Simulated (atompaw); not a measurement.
## Plane-wave convergence, PAW (atompaw) potential for Np (Z = 93)

atompaw 4.2.0.5 input, output lines left out:

```
Np 93
GGA-PBE loggrid 2001 logderivrange -5 5 251
7 7 6 5 0 0
7 1 0
6 2 1
5 3 4
0 0 0
c
c
c
c
c
v
v
c
c
c
c
v
v
c
c
c
v
c
v
3
3.00 2.55 2.70 2.15
n
n
y
0.15
n
y
0.7
n
custom rrkj gramschmidtortho sinc
bessel
2.20
3.00
3.00
3.00
3.00
3.00
3.00
3.00
```

The pseudo-atom Hamiltonian at the reference potential is diagonalised in spherical Bessel functions j_l(qr) that vanish at 20 bohr, with q² up to the cutoff. All-electron valence levels (Ry): 6s -2.7136, 7s -0.2548, 6p -1.6783, 7p -0.1048, 6d -0.2759, 5f -0.8188.

How do the lowest levels (Ry) of each channel move with the cutoff, and are there ghosts?

| cutoff (Ry) | s #1 | s #2 | p #1 | p #2 | d #1 | f #1 | f #2 | Σ f·Δε (mRy) |
| --- | --- | --- | --- | --- | --- | --- | --- | --- |
| 8 | -2.7086 | -0.2505 | -1.6768 | -0.0921 | -0.2700 | -0.6523 | 0.0853 | 699.8 |
| 10 | -2.7124 | -0.2541 | -1.6780 | -0.0971 | -0.2751 | -0.7867 | 0.0853 | 134.8 |
| 12 | -2.7133 | -0.2547 | -1.6780 | -0.1023 | -0.2757 | -0.8138 | 0.0853 | 22.6 |
| 15 | -2.7134 | -0.2547 | -1.6783 | -0.1046 | -0.2758 | -0.8185 | 0.0853 | 2.0 |
| 18 | -2.7134 | -0.2548 | -1.6783 | -0.1046 | -0.2759 | -0.8186 | 0.0853 | 1.3 |
| 21 | -2.7135 | -0.2548 | -1.6783 | -0.1047 | -0.2759 | -0.8187 | 0.0853 | 0.7 |
| 25 | -2.7135 | -0.2548 | -1.6783 | -0.1048 | -0.2759 | -0.8188 | 0.0853 | 0.2 |
| 30 | -2.7135 | -0.2548 | -1.6783 | -0.1048 | -0.2759 | -0.8188 | 0.0853 | 0.2 |
| 400 | -2.7135 | -0.2548 | -1.6783 | -0.1048 | -0.2759 | -0.8188 | 0.0853 | 0.0 |

Result: no extra level below or beside the all-electron valence levels (s, p, d, f tested); 10 mRy is reached at 15 Ry and 1 mRy at 21 Ry.

The atompaw run behind this needed 2.3 s of wall time on one thread (processor not recorded).
